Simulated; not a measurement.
The numbers below are computed, except where a source is named.
All-electron atom: Tl IV in [Xe] 4f14 5d10 (the NIST ground configuration).

Code: a radial shooting solver on a logarithmic mesh with Libxc functionals. Model: scalar-relativistic Kohn-Sham, PBE, spin-unpolarised, spherical densities, point nucleus.

Energy parts (hartree):
part                       energy
total                 -20243.8846
kinetic                22809.8118
electron-nucleus      -50411.2259
Hartree                 7735.0631
exchange-correlation    -377.5336

Orbitals (lengths in bohr, moments of r in powers of bohr; <r^-3> diverges for s and p1/2):
[
 {"orbital": "1s", "occ.": "2", "eigenvalue (hartree)": "-3148.256", "<r>": "0.01631", "<1/r>": "99.54", "<r^-3>": "-"},
 {"orbital": "2s", "occ.": "2", "eigenvalue (hartree)": "-561.4191", "<r>": "0.06873", "<1/r>": "23.36", "<r^-3>": "-"},
 {"orbital": "2p", "occ.": "6", "eigenvalue (hartree)": "-482.9187", "<r>": "0.06235", "<1/r>": "20.59", "<r^-3>": "28150"},
 {"orbital": "3s", "occ.": "2", "eigenvalue (hartree)": "-134.8292", "<r>": "0.1775", "<1/r>": "8.656", "<r^-3>": "-"},
 {"orbital": "3p", "occ.": "6", "eigenvalue (hartree)": "-112.2413", "<r>": "0.1793", "<1/r>": "7.850", "<r^-3>": "6501"},
 {"orbital": "3d", "occ.": "10", "eigenvalue (hartree)": "-88.86888", "<r>": "0.1624", "<1/r>": "7.374", "<r^-3>": "795.2"},
 {"orbital": "4s", "occ.": "2", "eigenvalue (hartree)": "-30.93324", "<r>": "0.3916", "<1/r>": "3.721", "<r^-3>": "-"},
 {"orbital": "4p", "occ.": "6", "eigenvalue (hartree)": "-23.53086", "<r>": "0.4176", "<1/r>": "3.349", "<r^-3>": "1587"},
 {"orbital": "4d", "occ.": "10", "eigenvalue (hartree)": "-14.86229", "<r>": "0.4398", "<1/r>": "3.008", "<r^-3>": "171.0"},
 {"orbital": "4f", "occ.": "14", "eigenvalue (hartree)": "-5.27056", "<r>": "0.4676", "<1/r>": "2.605", "<r^-3>": "34.16"},
 {"orbital": "5s", "occ.": "2", "eigenvalue (hartree)": "-5.89321", "<r>": "0.8770", "<1/r>": "1.551", "<r^-3>": "-"},
 {"orbital": "5p", "occ.": "6", "eigenvalue (hartree)": "-3.87559", "<r>": "1.006", "<1/r>": "1.322", "<r^-3>": "285.3"},
 {"orbital": "5d", "occ.": "10", "eigenvalue (hartree)": "-1.62864", "<r>": "1.340", "<1/r>": "0.9736", "<r^-3>": "19.12"}
]

The highest occupied level is 5d at -44.318 eV. For comparison, the ionisation energy in NIST's Atomic Spectra Database is 51.14 eV (measured). In exact Kohn-Sham theory the highest level is minus the ionisation energy, but local and semilocal functionals leave it too shallow, through self-interaction and a potential that decays too fast; potentials with the right tail come closer. Summed over all electrons, <r^2> = 37.46 bohr^2, which gives a Langevin (diamagnetic) susceptibility term of -29.7 x 10^-6 cm^3/mol. The density falls to 0.001 e/bohr^3 at r = 3.20 bohr.

Beside tabulated values, note that scalar-relativistic runs lack spin-orbit coupling.

Run time: the run behind this took 0.16 s of wall time on one thread (processor not recorded).
